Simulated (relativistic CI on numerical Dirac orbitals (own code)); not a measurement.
Radial Dirac CI calculation of Sm⁵⁴⁺.

Command:

```sh
python run_levels.py task.json out
```

Input:

```
atom Sm  Z=62  charge=54  electrons=8
nucleus A=152  rms_radius_fm=5.0819
hamiltonian dirac-coulomb  breit=on  qed=off  c_scale=1
orbitals kli  potential=per-configuration
slater_scale 1
correlation none
mixing on
grid step=0.0125 r_max=2.4
scf mixing=0.4 start=green max_iterations=150 tolerance=1e-06 node_fill=0
configurations
  [He] 2s2 2p4
  [He] 2s 2p5
  [He] 2p6
end
```

Output:

```
SCF 1: [He] 2s2 2p4
 iter      energy (Ha)   residual   last orbital (Ha)
    1     -6701.190993   3.09e+00   -471.28675
    2     -6707.046787   1.84e+00   -444.53127
    3     -6710.252560   3.14e-02   -406.64933
    4     -6710.253353   4.72e-03   -406.93041
    5     -6710.253490   2.52e-05   -406.83792
    6     -6710.253491   5.90e-06   -406.83835
    7     -6710.253491   6.77e-08   -406.83825
SCF 2: [He] 2s 2p5
 iter      energy (Ha)   residual   last orbital (Ha)
    1     -6672.766478   3.16e+00   -471.28675
    2     -6679.115046   1.88e+00   -443.91612
    3     -6682.575627   3.10e-02   -405.31704
    4     -6682.576931   4.84e-03   -405.55725
    5     -6682.577032   6.12e-05   -405.46282
    6     -6682.577033   7.03e-06   -405.46267
    7     -6682.577033   1.29e-07   -405.46261
SCF 3: [He] 2p6
 iter      energy (Ha)   residual   last orbital (Ha)
    1     -6642.444949   3.23e+00   -471.28675
    2     -6649.366400   1.92e+00   -443.30391
    3     -6653.113465   3.57e-02   -403.90341
    4     -6653.116289   7.47e-03   -404.22759
    5     -6653.116404   6.16e-05   -404.09903
    6     -6653.116404   1.67e-05   -404.10058
    7     -6653.116404   3.63e-08   -404.10025
orbital energies (Ha): 1s -1893.4447  2s -441.0170  2p1/2 -430.6947  2p3/2 -406.8383
configuration averages (Ha): Dirac-Coulomb, Breit, QED
  2s2 2p4                      -6710.253491    6.061915    0.000000
  2s 2p5                       -6682.577033    6.186331    0.000000
  2p6                          -6653.116404    6.368745    0.000000
levels: no., configuration, term, J, E (cm-1), weight
   1 2s2 2p4                3P   2                0.0  0.69
   2 2s2 2p4                1S   0           375386.8  0.64
   3 2s2 2p4                3P   1          5021387.4  1.00
   4 2s2 2p4                1D   2          5167313.0  0.69
   5 2s 2p5                 3P*  2          7642357.0  1.00
   6 2s 2p5                 1P*  1          8176580.0  0.59
   7 2s2 2p4                3P   0         10329431.4  0.64
   8 2s 2p5                 3P*  0         12740200.7  1.00
   9 2s 2p5                 3P*  1         13021844.6  0.59
  10 2p6                    1S   0         16106542.1  0.99
lowest total energy -6719.883836 Ha
end: converged
```

Against the reference input this run has: node fill of the KLI weights 0, QED terms off, SCF tolerance 1e-06. The reference run ends at -6713.966636 Ha with Breit and QED terms.

Run time about 0.027 s of CPU on one thread of Neoverse-V1 (shared host).
